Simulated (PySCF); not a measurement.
Geometry:
```
atom   x (Å)   y (Å)   z (Å)
 Sn1   0.015  -0.020  -0.197
 Cl2   0.014  -0.051   2.162
  H3   1.653  -0.040  -0.677
  H4  -0.778   1.420  -0.659
  H5  -0.829  -1.420  -0.691
```

Geometry: PBE0-D3(BJ)/def2-SVP; GIAO absolute shieldings from PySCF 2.14.0 with density-fitted response routines, gas phase, scalar relativity only through the core potential, averaged over equivalent atoms.

At B3LYP/pcSseg-1 (def2-TZVP on Sn) (89 basis functions, 3 s wall time on 1 thread of an Arm Neoverse V1, shared host):
```tsv
atoms	σ (ppm)
Cl2	1052.9
H3/H4/H5	25.81
```

**Question.** Estimate the result of repeating the calculation with PBE0/pcSseg-1 (def2-TZVP on Sn).

**Answer.** 
```json
{"atoms": "Cl2", "σ at PBE0/pcSseg-1 (def2-TZVP on Sn)": "1070.4", "change": "+17.5"}
{"atoms": "H3/H4/H5", "σ at PBE0/pcSseg-1 (def2-TZVP on Sn)": "25.67", "change": "-0.14"}
```

The largest change is at Cl2 (chlorine bonded to Sn). Cost: 89 basis functions, 4.8 s wall time on 1 thread of an Arm Neoverse V1, shared host.

Sn is described by an effective core potential, so it has no shielding of its own here; spin–orbit effects on the atoms bonded to it, which can be large, are absent, and the values of these neighbours are rough.
